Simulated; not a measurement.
Results at the PBE0-D4/def2-TZVP geometry: size of the dipole moment (PBE/def2-TZVPP) 2.08 D; HOMO energy (B3LYP/def2-TZVPP) -6.09 eV; HOMO–LUMO gap (ωB97M-V/def2-TZVPP) 8.22 eV.

(1) Which molecule gave them?
A. `C/N=C(\C)[SiH3]`
B. `[SnH3]/[CH]=[C]1\[CH2][AlH]1`
C. `BC[O][Al]([F])[SH]`
D. `N[SiH2][SiH](F)[SiH3]`

Answers

(1) B. The others give `C/N=C(\C)[SiH3]`: 2.11, -6.61, 10.74; `N[SiH2][SiH](F)[SiH3]`: 1.41, -6.77, 9.81; `BC[O][Al]([F])[SH]`: 2.14, -7.57, 10.33.

B3LYP here is the variant with VWN-RPA as its local correlation; programs differ in this.

Wall-clock times of runs on species here: PBE0-D4/def2-TZVP relaxation (4 runs), 54 to 78 s each. They ran on 4 threads of Arm Neoverse V1. Shared hosts; development build.
